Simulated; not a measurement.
Reactions of CH5NSe, SMILES `NC[SeH]`.

Calculated with an electronic-structure code (gas phase, PBE0-D4/def2-TZVP geometries, no zero-point term in ΔE). CCSD(T)/CBS adds triple-zeta CCSD(T) − MP2 to the extrapolated MP2 energy (def2 sets, frozen cores). This one scheme is used for every species. Functionals use def2-TZVPP. For Ge, Se outer-core shells are correlated without core-valence functions, which leaves a few kJ/mol of doubt a bond. Scalar relativity is left out up to krypton. One conformer a species, not always the lowest.

```json
{"reaction": "`NC[SeH]` + `CBCl` → `CB(Cl)[SeH]` + CH₃NH₂", "B2PLYP (kJ/mol)": "-115"}
{"reaction": "`NC[SeH]` + `[CH3][GeH2][F]` → `[CH3][GeH]([F])[SeH]` + CH₃NH₂", "B2PLYP (kJ/mol)": "-113"}
{"reaction": "`NC[SeH]` + `[OH][AlH][OH]` → `[OH][Al]([OH])[SeH]` + CH₃NH₂", "B2PLYP (kJ/mol)": "-157"}
{"reaction": "`NC[SeH]` + CH₃SH → `CSC[SeH]` + NH₃", "B2PLYP (kJ/mol)": "-38"}
{"reaction": "`NC[SeH]` + `C[SiH2]F` → `C[SiH](F)[SeH]` + CH₃NH₂", "B2PLYP (kJ/mol)": "-111"}
{"reaction": "`NC[SeH]` + `OPO` → `OP(O)[SeH]` + CH₃NH₂", "B2PLYP (kJ/mol)": "-73"}
{"reaction": "`NC[SeH]` + `[SiH3]S` → `S[SiH2][SeH]` + CH₃NH₂", "B2PLYP (kJ/mol)": "-106"}
{"reaction": "`NC[SeH]` + `C#CS` → `C#CSCN` + H₂Se", "B2PLYP (kJ/mol)": "-31"}
{"reaction": "`NC[SeH]` + H₂S → `NCS` + H₂Se", "B2PLYP (kJ/mol)": "5"}
```

Task: Give the CCSD(T)/CBS values in the same order. (Estimate.)

Result: the program gave: -119, -113, -160, -45, -115, -72, -110, -29, 5 kJ/mol.

Largest T1 diagnostic: 0.013, for `C#CS`.

Wall times of runs on species here (3 to 10 atoms): PBE0-D4/def2-TZVPP single point (22 runs), 0.25 to 3.9 s each; PBE0-D4/def2-TZVP vibrational analysis (21 runs), 2.9 s to 3 min each. They ran on 2 to 4 threads of various AMD EPYC, Arm Neoverse and Intel Xeon processors (where recorded). Some hosts were shared, so the times are rough. The program was a development build.
